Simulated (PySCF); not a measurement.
Gas-phase reaction: 3 TaCl3NH + NH3 + 3 Cl → 3 TaCl4NH2 + N

Method: PySCF energies plus ideal-gas RRHO corrections (1 bar). † marks an energy on the PBE0/def2-TZVP geometry and frequencies. MP2 freezes the core. Open shells (unrestricted): Cl (multiplicity 2, electronic degeneracy 6), N (multiplicity 4); the rest are closed-shell singlets. Spin-orbit splitting is ignored; it lowers the true energy and changes the entropy of Cl. Ta: scalar-relativistic def2 core potential, no spin-orbit coupling. TaCl3NH, TaCl4NH2: computed as isolated molecules; such fragments, hydroxides, amides, oligomers or adducts are transient or little studied in the gas. MP2 isn't extrapolated to the basis-set limit; its ΔH°(298 K) is -388.6 kJ in def2-SVP and -442.7 kJ in def2-TZVPP. The harmonic model lacks anharmonicity and excited electronic states, which grow with temperature; levels with a mode under 35 cm⁻¹ are left out. Soft modes under 120 cm⁻¹ make the harmonic entropy rough for TaCl3NH, TaCl4NH2.

```tsv
level	ΔE electronic, kJ	ΔH°(298 K), kJ	ΔS°(298 K), J/K	ΔG°(800 K), kJ
M06-2X/def2-TZVP†	-509	-500	-413	-175
MP2/def2-TZVPP†	-453	-443	-413	-118
PBE0/def2-QZVP†	-491	-481	-413	-156
PBE0/def2-SVP†	-513	-503	-413	-178
r2SCAN/def2-TZVP†	-548	-538	-413	-214
```
ΔH° is lowest at r2SCAN/def2-TZVP† and highest at MP2/def2-TZVPP†. No reference value is set beside these.
